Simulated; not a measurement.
S, configuration [Ne] 3s1 3p4 3d1 (not the ground configuration). All-electron calculation, scalar-relativistic Kohn-Sham, exchange-only B88, spin-polarised, spherical densities, point nucleus; open shells are filled with parallel spins first. Program: a radial shooting solver on a logarithmic mesh with Libxc functionals.

Normalised radial functions P(r) = r R(r), r in bohr:

r          2p up
0.008617  0.0094
0.009951  0.0123
0.01149   0.0161
0.01327   0.0212
0.01545   0.0281
0.01784   0.0367
0.02061   0.0478
0.0238    0.0621
0.02749   0.0803
0.03174   0.1035
0.03666   0.1327
0.04234   0.1692
0.0489    0.2144
0.05647   0.2697
0.06522   0.3365
0.07532   0.4159
0.08698   0.5087
0.1005    0.6147
0.116     0.7328
0.134     0.8603
0.1547    0.9928
0.1787    1.1239
0.2064    1.2453
0.2383    1.3470
0.2753    1.4183
0.3204    1.4493
0.3701    1.4292
0.4274    1.3580
0.4936    1.2382
0.57      1.0785
0.6583    0.8927
0.7603    0.6979
0.8781    0.5119
1.014     0.3500
1.171     0.2211
1.353     0.1275
1.562     0.0661
1.804     0.0303
2.083     0.0121
2.406     0.0041
2.779     0.0012
3.209     0.0003
3.706     0.0001
4.28      0.0000
4.943     0.0000
5.709     0.0000
6.646     0.0000
7.675     0.0000
8.864     0.0000
10.24     0.0000
11.82     0.0000
13.65     0.0000
15.77     0.0000
18.21     0.0000
21.03     0.0000
24.29     0.0000
28.05     0.0000

2p up: eigenvalue -163.32 eV, 0 radial nodes, <r> = 0.443 bohr, 90 % of the charge inside 0.738 bohr.

Time and hardware: the calculation behind this needed 0.11 s on one thread (processor not recorded).
